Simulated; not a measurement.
Reactions of CH$_{4}$BBrO, SMILES `OBCBr`.

Calculated with an electronic-structure code (gas phase, PBE0-D4/def2-TZVP geometries, no zero-point term in ΔE). CCSD(T)/CBS adds triple-zeta CCSD(T) − MP2 to the extrapolated MP2 energy (def2 sets, frozen cores). This one scheme is used for every species. DFT in def2-TZVPP. For Br outer-core shells are correlated without core-valence functions, which leaves a few kJ/mol of doubt a bond. Scalar relativity is left out up to krypton. Each species was taken in one conformer, which may not be the lowest. Close contacts that the SMILES don't draw, and that count in the energies: Br···B 2.47 Å in `CBCBr`; Br···B 2.32 Å in `BCBr`.

```csv
reaction,CCSD(T)/CBS(def2) (eV)
`OBCBr` + H₂O → `OBCO` + HBr,?
`OBCBr` + CH₄ → `CBCBr` + H₂O,1.36
`OBCBr` + H₂ → `CBr` + `BO`,-0.08
`OBCBr` + H₂ → `BCBr` + H₂O,?
`OBCBr` + CH₃NH₂ → `CNBCBr` + H₂O,-0.10
`OBCBr` + `C#N` → `N#CCBr` + `BO`,0.46
`OBCBr` + NH₃ → `NBCBr` + H₂O,-0.08
```

Question: Fill in the missing values. (Best estimate.)

Answer: the program gave: `OBCBr` + H₂O → `OBCO` + HBr: +0.51 eV; `OBCBr` + H₂ → `BCBr` + H₂O: +1.16 eV.

Largest T1 diagnostic: 0.014, for `C#N`.

Wall times of runs on species here (2 to 12 atoms): PBE0-D4/def2-TZVPP single point (16 runs), 0.05 to 4 s each; PBE0-D4/def2-TZVP vibrational analysis (14 runs), 0.15 s to 1.7 min each. They ran on 2 to 4 threads of various AMD EPYC and Arm Neoverse processors (where recorded). Some hosts were shared, and the program was a development build.
